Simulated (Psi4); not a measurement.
tantalum atom (Ta), quartet (core potentials on Ta).

The Psi4 input:
```
memory 2 GB

molecule mol {
0 4
  Ta    0.000000    0.000000    0.000000
}

set basis def2-qzvp
set reference uks

energy('blyp')
print_variables()
```

### Question
What is the computed total energy (BLYP/def2-QZVP)?

### Answer
-1546.3198 eV

### Question
Predict the number of basis functions from BLYP/def2-QZVP.

### Answer
72

### Question
Estimate the <S^2> that BLYP/def2-QZVP returns for this input.

### Answer
3.755

These values belong to the state on which the SCF converged, which isn't shown to be the lowest.
